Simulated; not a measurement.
The numbers below are computed, except where a source is named.
Isoelectronic series with 23 electrons, all held in the configuration [Ar] 3d5, which need not be the ground one along the series. Level of theory: Dirac Kohn-Sham, PBE, spin-unpolarised, spherical densities, finite nucleus; open shells fill j = l - 1/2 first; Fermi nuclear charge, rms radius of each element as measured or else 0.836 A^(1/3) + 0.57 fm (a radial shooting solver on a logarithmic mesh with Libxc functionals). Total energies (hartree) and orbital eigenvalues (eV):

ion    E (hartree)      3d5/2      3d3/2
Ru21+  -4291.40325  -943.1948  -948.7053
In26+  -5474.39385  -1370.031  -1379.796
Xe31+  -6814.84401  -1872.692  -1888.776
Pr36+   -8318.5255  -2451.130  -2476.185
Gd41+   -9992.2583  -3105.380  -3142.726
Tm46+  -11844.3139  -3835.534  -3889.243
W51+   -13884.4013  -4641.727  -4716.715
Au56+  -16124.3818  -5524.124  -5626.243
Po61+  -18578.3837  -6482.918  -6619.057
Ac66+  -21263.9044  -7518.318  -7696.509
Pu71+  -24201.7989  -8630.555  -8860.082
Es76+  -27421.1759  -9819.831  -10111.35
Mt86+  -34845.9308  -12430.47  -12884.01
Fl91+  -39154.5418  -13852.24  -14409.17

Estimate the row of Rf81+.

Answer. E (hartree) -30953.9689; 3d5/2 -11086.40; 3d3/2 -11452.05.

Timing: 15 timed runs behind this took 0.09 to 0.1 s of wall time each (median 0.09 s), on one thread (processor not recorded).
